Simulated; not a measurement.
Consider the formal exchange of groups at the Si–C bond: `B[SiH2]C=N` + `NC(O)O` → `B[SiH2]C(N)O` + `N=CO`.

Computed with an electronic-structure code on PBE0-D4/def2-TZVP structures; ΔE is electronic, products minus reactants. CCSD(T)/CBS adds triple-zeta CCSD(T) − MP2 to the extrapolated MP2 energy (def2 sets, frozen cores). This one scheme is used for every species. DFT in def2-TZVPP. B3LYP here is the variant with VWN-RPA as its local correlation; programs differ in this. One conformer a species, not always the lowest.

```tsv
level	ΔE (eV)
B3LYP-D4	0.00
B2PLYP	0.05
CCSD/def2-TZVPP	0.12
CCSD/CBS(def2)	0.10
```

Question: What does CCSD(T)/CBS give? (An estimate is asked.)

Answer: the program gave: +0.09 eV. The listed levels differ from it by -0.09, -0.04, 0.03, 0.01 eV.

Largest T1 diagnostic among the species: 0.014.

The D4 term adds −0.03 eV with B3LYP and −0.02 eV with PBE0; it sums over pairs of atoms, weighted by their polarisabilities, and B3LYP, whose exchange is more repulsive, gets the larger term. In def2-TZVPP, CCSD(T) changes the Hartree–Fock value by −0.05 eV (the triples alone add −0.01 eV) and MP2 changes it by −0.10 eV. From PBE to PBE0 (25 % exact exchange), in def2-TZVPP and without D4, ΔE moves by +0.03 eV.

CCSD(T)/CBS has its own doubt, a few kJ/mol and more with outer-core shells, so smaller differences from it don't rank the levels.

Wall-clock times of runs on species here (6 to 13 atoms): PBE0-D4/def2-TZVPP single point (4 runs), 0.85 to 3.3 s each on 2 to 4 threads; PBE0-D4/def2-TZVP vibrational analysis (3 runs), 23 s to 2 min each on 2 threads. They ran on Arm Neoverse V1 or Arm Neoverse V2. The hosts were shared, and the program was a development build.
